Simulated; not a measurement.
Exchange energies: the exact (Fock) value of the Kohn-Sham orbitals and density-functional approximations, as 100 (|E| - |E exact|)/|E exact|, negative where the magnitude is too small. Species: Cn [Rn] 5f14 6d10 7s2; Sb21+ [Ar] 3d10 4s2; P [Ne] 3s2 3p3; P4+ [Ne] 3s1. Method: non-relativistic Kohn-Sham, exchange-only LDA, spin-polarised, spherical densities, point nucleus; computed with a radial shooting solver on a logarithmic mesh with Libxc functionals. Every spin shell is full or empty, so the densities are truly spherical. Functionals are evaluated on that one density, not self-consistently.

functional             Cn     Sb21+         P       P4+
exact (hartree)  -595.045  -143.878  -22.5219  -21.2400
LDA                 -3.28     -5.34     -8.04     -8.36
B88                 +0.03     -0.01     +0.03     -0.01
PBE                 -0.35     -0.48     -0.49     -0.59
RPBE                -0.26     -0.22     +0.09     +0.04
PW91                +0.01     -0.07     -0.08     -0.18
OPTX                +2.25     +1.10     +0.04     +0.01
SOGGA               -1.59     -2.49     -3.54     -3.70
B86b                -0.05     -0.03     +0.14     +0.06
revTPSS             -0.89     -0.96     -0.40     -0.40
SCAN                -0.06     +0.14     +0.30     +0.29
r2SCAN              -0.27     -0.16     +0.06     +0.05
Tao-Mo              -0.84     -0.84     -0.06     -0.10

Time and hardware: 4 timed runs behind this needed 0.09 to 0.33 s of wall time each, on one thread (processor not recorded).
